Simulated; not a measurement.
Input:

Input:
```yaml
crystal:
  periodic: [false, false, false]
  atoms:
    - {symbol: Ge, position_ang: [-0.08275598, 0.53781547, 0.33165785]}
    - {symbol: Cl, position_ang: [1.82797786, -0.31650379, -0.26015654]}
    - {symbol: Cl, position_ang: [-1.66244819, -0.72097814, -0.47520065]}
    - {symbol: H, position_ang: [-0.16581297, 0.42709784, 1.88802085]}
basis:
  gaussian:
    orbitals: STO-3G
magnetization: {spin_polarized: true, initial_magnetization: 1}
correlation: {method: ccsd_t, electrons: outside_noble_gas}
```

**Question.** What final total energy does it print?

**Answer.** -2961.61641 Eh (CCSD(T)/STO-3G). The basis has 37 functions.

It need not be the lowest isomer of its formula.
